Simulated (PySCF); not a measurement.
Input for PySCF:
```python
from pyscf import gto, scf, dft

mol = gto.M(
    atom='''
O    -0.00000000   -0.00000000   -0.60491107
O     0.00000000    0.00000000    0.60491107
''',
    basis='6-311g**',
    spin=2,
    verbose=4,
)

mf = dft.UKS(mol)
mf.xc = 'pbe0'
mf = mf.density_fit(auxbasis='def2-universal-jkfit')
mf.kernel()
```

Task: Predict the number of basis functions from PySCF with DF-PBE0/6-311G**.

Result: 36

Task: Predict the dipole moment from DF-PBE0/6-311G**.

Result: 0.00 D

Task: What HOMO energy does DF-PBE0/6-311G** give?

Result: -8.89 eV

Task: What is the computed <S^2> (DF-PBE0/6-311G**)?

Result: 2.008

These values belong to the state on which the SCF converged, which isn't shown to be the lowest.
